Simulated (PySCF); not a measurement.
Isomers of C6H7NO2.

All values: PBE0/def2-SVPD (PySCF) at GFN2-xTB geometries, gas phase, one conformer each. Core orbitals are frozen in the response; Δα² is half the sum of the squared differences of the principal polarisabilities.

Question: Rank by HOMO–LUMO gap, lowest first.
A. `[CH3:1][C:2](=[O:3])[CH:4]([C:5]#[N:6])[C:7]([CH3:8])=[O:9]` with C1–C2–C4–C5 128°, C2–C4–C7–C8 -80°
B. `[CH3:1][NH:2][c:3]1[cH:4][cH:5][o:6][c:7](=[O:8])[cH:9]1` with C1–N2–C3–C4 180°
C. `[CH3:1][O:2][c:3]1[cH:4][c:5]([OH:6])[cH:7][cH:8][n:9]1` with C1–O2–C3–C4 180°, C4–C5–O6–H 0°
D. `[NH2:1][C:2](=[O:3])[C@@H:4]1[CH:5]=[CH:6][C:7](=[O:8])[CH2:9]1` with H–N1–C2–O3 -1° and 179°, N1–C2–C4–C5 -72°
E. `[CH3:1][O:2][c:3]1[cH:4][cH:5][cH:6][cH:7][n+:8]1[O-:9]` with C1–O2–C3–C4 180°

Answer: E (4.98 eV), B (5.42 eV), D (5.62 eV), A (6.12 eV), C (6.40 eV).

Question: Rank by HOMO energy, highest first.
A. `[NH2:1][C:2](=[O:3])[C@@H:4]1[CH:5]=[CH:6][C:7](=[O:8])[CH2:9]1` with H–N1–C2–O3 -1° and 179°, N1–C2–C4–C5 -72°
B. `[CH2:1]=[C:2]1[CH2:3][C@@:4]1([CH:5]=[O:6])[C:7]([NH2:8])=[O:9]` with C3–C4–C5–O6 164°, C3–C4–C7–N8 -175°, C4–C7–N8–H 13° and 176°
C. `[CH3:1][C:2](=[O:3])[CH:4]([C:5]#[N:6])[C:7]([CH3:8])=[O:9]` with C1–C2–C4–C5 128°, C2–C4–C7–C8 -80°
D. `[CH3:1][O:2][c:3]1[cH:4][cH:5][cH:6][cH:7][n+:8]1[O-:9]` with C1–O2–C3–C4 180°
E. `[CH3:1][NH:2][c:3]1[cH:4][cH:5][o:6][c:7](=[O:8])[cH:9]1` with C1–N2–C3–C4 180°
F. `[CH3:1][O:2][c:3]1[cH:4][c:5]([OH:6])[cH:7][cH:8][n:9]1` with C1–O2–C3–C4 180°, C4–C5–O6–H 0°

Answer: D (-6.13 eV), E (-6.44 eV), F (-6.86 eV), A (-7.27 eV), B (-7.54 eV), C (-8.10 eV).

All values together:

| SMILES | μ (D) | HOMO (eV) | LUMO (eV) | α (Å³) | Δα (Å³) |
| --- | --- | --- | --- | --- | --- |
| CNc1ccoc(=O)c1 | 7.34 | -6.44 | -1.02 | 13.04 | 8.37 |
| NC(=O)[C@@H]1C=CC(=O)C1 | 6.60 | -7.27 | -1.66 | 12.06 | 6.12 |
| COc1cc(O)ccn1 | 1.16 | -6.86 | -0.46 | 12.67 | 7.89 |
| CC(=O)C(C#N)C(C)=O | 2.84 | -8.10 | -1.98 | 11.65 | 2.27 |
| COc1cccc[n+]1[O-] | 2.67 | -6.13 | -1.15 | 13.20 | 8.89 |
| C=C1C[C@@]1(C=O)C(N)=O | 2.14 | -7.54 | -1.40 | 12.49 | 3.25 |

Conformers: `[CH3:1][NH:2][c:3]1[cH:4][cH:5][o:6][c:7](=[O:8])[cH:9]1` with C1–N2–C3–C4 180°; `[NH2:1][C:2](=[O:3])[C@@H:4]1[CH:5]=[CH:6][C:7](=[O:8])[CH2:9]1` with H–N1–C2–O3 -1° and 179°, N1–C2–C4–C5 -72°; `[CH3:1][O:2][c:3]1[cH:4][c:5]([OH:6])[cH:7][cH:8][n:9]1` with C1–O2–C3–C4 180°, C4–C5–O6–H 0°; `[CH3:1][C:2](=[O:3])[CH:4]([C:5]#[N:6])[C:7]([CH3:8])=[O:9]` with C1–C2–C4–C5 128°, C2–C4–C7–C8 -80°; `[CH3:1][O:2][c:3]1[cH:4][cH:5][cH:6][cH:7][n+:8]1[O-:9]` with C1–O2–C3–C4 180°; `[CH2:1]=[C:2]1[CH2:3][C@@:4]1([CH:5]=[O:6])[C:7]([NH2:8])=[O:9]` with C3–C4–C5–O6 164°, C3–C4–C7–N8 -175°, C4–C7–N8–H 13° and 176°.

Cost: 6 timed runs behind this (TDDFT PBE0/def2-SVPD; inputs of 16 atoms) took 24 to 89 s of wall time each (median 55 s), on one thread of various AMD EPYC, Arm Neoverse and Intel Xeon processors. The hosts were shared with other jobs, which can slow a run.
